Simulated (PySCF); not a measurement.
This PySCF input asks for the NMR shieldings of SMILES C=C(B[SiH](Br)Br)C[SiH3], C3H9BBr2Si2; the geometry comes from GFN2-xTB.

```python
import basis_set_exchange as bse
import numpy as np
from pyscf import gto, dft
from pyscf.prop import nmr

atoms = """
C    -0.558590   -2.278086   -0.279708
C    -0.064957   -1.030659   -0.184279
B     1.100077   -0.596320   -1.093268
Si    1.999499    1.109156   -0.850298
Br    3.416623    0.919129    0.903914
Br    3.314173    1.682309   -2.588269
C    -0.670174   -0.080619    0.806085
Si   -1.966677    1.042727   -0.038867
H    -1.353861   -2.632216    0.359642
H    -0.174506   -2.987180   -0.993085
H     1.489402   -1.360905   -1.893169
H     1.352211    2.383775   -0.556634
H     0.101083    0.534094    1.272239
H    -1.161561   -0.632808    1.609065
H    -2.369668    2.080451    0.907099
H    -3.096213    0.210605   -0.451144
H    -1.363860    1.648578   -1.233326
"""
names = dict.fromkeys(["C", "B", "Si", "Br", "H"], "pcSseg-1")
basis = {el: gto.basis.parse(bse.get_basis(n, elements=[el], fmt="nwchem")) for el, n in names.items()}
mol = gto.M(atom=atoms, basis=basis, charge=0, verbose=0)
mf = dft.RKS(mol, xc="PBE0")
mf.grids.level = 2
mf.grids.alignment = dft.numint.BLKSIZE   # the property module wants whole blocks of grid points
mf.conv_tol = 1e-9
mf.kernel()

calc = nmr.RKS(mf)   # GIAO
C = mf.mo_coeff
Co = C[:, mf.mo_occ > 0]
resp = mf.gen_response(singlet=True, hermi=2)
def vind(x):   # induced exchange potential for any number of trial vectors
    d = np.einsum("pi,xij,qj->xpq", C, 2 * x.reshape(-1, C.shape[1], Co.shape[1]), Co, optimize=True)
    return np.einsum("xpq,pi,qj->xij", resp(d - d.transpose(0, 2, 1)), C, Co, optimize=True).ravel()
mo1, _ = nmr.rhf.solve_mo1(calc, with_cphf=vind)
sigma = calc.kernel(mo1)
for i, s in enumerate(sigma):   # ppm
    print("%2d %-2s %9.2f" % (i, mol.atom_pure_symbol(i), np.trace(s) / 3))
```

Problem. What does it print?

Solution. 
```
 0 C      23.63
 1 C      20.93
 2 B      19.90
 3 Si    324.28
 4 Br   2561.07
 5 Br   2538.13
 6 C     162.08
 7 Si    409.34
 8 H      24.68
 9 H      25.13
10 H      24.15
11 H      24.82
12 H      29.43
13 H      29.59
14 H      27.57
15 H      28.01
16 H      28.10
```

These numbers come from an equivalent density-fitted implementation of the same equations, which agrees with the script to about 0.01 ppm for H and up to a few tenths of a ppm for heavy atoms, so last digits may differ.

Relativistic effects, spin–orbit coupling among them, are left out; they matter for Br and for the light atoms bonded to it.

Size and cost of the density-fitted run: 243 basis functions, 82 s wall time on 1 thread of an Arm Neoverse V2, shared host; peak memory 1.2 GiB.
